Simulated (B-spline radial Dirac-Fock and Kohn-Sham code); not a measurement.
Magnetic form factor of the 5d shell of Rn¹⁵⁺

System: Rn¹⁵⁺, configuration 1s2 2s2 2p6 3s2 3p6 3d10 4s2 4p6 4d10 4f14 5s2 5p6 5d3.

Input file task.json (cfg lists n, l and occupation; rrms is the nuclear radius in fm):

```json
{"items": [{
  "Z": 86,
  "q": 15,
  "cfg": [[1, 0, 2], [2, 0, 2], [2, 1, 6], [3, 0, 2], [3, 1, 6], [3, 2, 10], [4, 0, 2], [4, 1, 6], [4, 2, 10], [4, 3, 14], [5, 0, 2], [5, 1, 6], [5, 2, 3]],
  "A": 222,
  "rrms": 5.6915,
  "do": ["scatter"],
  "s": [0.0, 0.05, 0.1, 0.15, 0.2, 0.25, 0.3, 0.35, 0.4, 0.45, 0.5, 0.6, 0.7, 0.8, 0.9, 1.0, 1.1, 1.2, 1.4, 1.6, 1.8, 2.0, 2.5, 3.0, 3.5, 4.0, 5.0, 6.0],
  "pz": [0, 0.1, 0.2, 0.3, 0.4, 0.5, 0.6, 0.8, 1.0, 1.2, 1.4, 1.6, 1.8, 2.0, 2.5, 3.0, 4.0, 5.0, 7.0, 10.0, 15.0, 20.0, 30.0, 40.0, 60.0, 100.0],
  "hv_scatter": [1000, 2000, 8047.8, 10000, 17479.3, 20000, 30000, 50000]
}]}
```

Launch: `python xray_run.py task.json out`

Method: Dirac-Fock densities. Computed with an atomic code on a B-spline grid. ⟨j_K⟩ is the integral of the 5d radial density with the spherical Bessel function j_K(4πsr), s = sin θ/λ.

| s (Å⁻¹) | ⟨j0⟩ | ⟨j2⟩ | ⟨j4⟩ |
| --- | --- | --- | --- |
| 0 | 1.0000 | 0.0000 | 0.0000 |
| 0.05 | 0.9822 | 0.0071 | 0.0000 |
| 0.1 | 0.9303 | 0.0275 | 0.0003 |
| 0.15 | 0.8489 | 0.0586 | 0.0013 |
| 0.2 | 0.7451 | 0.0966 | 0.0039 |
| 0.25 | 0.6271 | 0.1369 | 0.0087 |
| 0.3 | 0.5039 | 0.1750 | 0.0163 |
| 0.35 | 0.3836 | 0.2068 | 0.0270 |
| 0.4 | 0.2731 | 0.2297 | 0.0404 |
| 0.45 | 0.1774 | 0.2418 | 0.0558 |
| 0.5 | 0.0994 | 0.2429 | 0.0723 |
| 0.6 | -0.0010 | 0.2161 | 0.1038 |
| 0.7 | -0.0378 | 0.1640 | 0.1259 |
| 0.8 | -0.0330 | 0.1051 | 0.1335 |
| 0.9 | -0.0093 | 0.0535 | 0.1264 |
| 1 | 0.0167 | 0.0168 | 0.1081 |
| 1.1 | 0.0358 | -0.0039 | 0.0838 |
| 1.2 | 0.0454 | -0.0113 | 0.0587 |
| 1.4 | 0.0413 | -0.0031 | 0.0187 |
| 1.6 | 0.0237 | 0.0126 | -0.0007 |

Radial moments of the shell: ⟨r²⟩ = 0.9754, ⟨r⁴⟩ = 1.349, ⟨r⁶⟩ = 2.458 in powers of bohr.
